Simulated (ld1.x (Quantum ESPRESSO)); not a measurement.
Configuration tests for polonium (Po) (ultrasoft)

* Element: polonium (Po)
* Generator: ld1.x (Quantum ESPRESSO) 7.5
* Type: ultrasoft
* Functional: PBE
* Relativity: fully relativistic
* Frozen core: [Xe] 4f14
* Valence charge: 16
* Reference configuration: 5d10 6s2 6p4
* Partial waves: 6s (bound): rcut 1.50, rcutus 1.90 bohr; 6s channel at 0.25 Ry: rcut 1.50, rcutus 1.90 bohr; 6p (bound): rcut 1.90, rcutus 2.55 bohr; 6p channel at 0.75 Ry: rcut 1.90, rcutus 2.55 bohr; 5d (bound): rcut 1.45, rcutus 1.60 bohr; 5d channel at -1.2 Ry: rcut 1.45, rcutus 1.60 bohr
* Local potential: all-electron potential smoothed inside 1.80 bohr (lloc = -2)
* Core correction: none
* Augmentation charge: PSQ, inside the norm-conserving radii

Open shells are filled in proportion to 2j + 1 (rel_dist='average').

Energies are relative to the spin-unpolarised reference configuration 5d10 6s2 6p4; without spin polarisation the order of configurations can differ from experiment.

Q: Give the all-electron excitation energy and the error of the potential for: 5d10 6s2 6p3; 5d10 6s2 6p2; 5d10 6s2 6p1; 5d10 6s2 6p0; 5d10 6s2 6p4.3; 5d9 6s2 6p5; 5d10 6s0 6p6.

A:

| valence configuration | charge | ΔE all-electron (eV) | error AE − PS (meV) |
| --- | --- | --- | --- |
| 5d10 6s2 6p3 | +1 | 9.386 | +0.1 |
| 5d10 6s2 6p2 | +2 | 26.583 | +2.0 |
| 5d10 6s2 6p1 | +3 | 52.331 | +11 |
| 5d10 6s2 6p0 | +4 | 87.214 | +38 |
| 5d10 6s2 6p4.3 | -0.3 | -1.437 | +0.1 |
| 5d9 6s2 6p5 | 0 | 28.954 | -63 |
| 5d10 6s0 6p6 | 0 | 22.642 | -20 |

Run time: the run behind this took 3.5 s of wall time on one thread (processor not recorded).
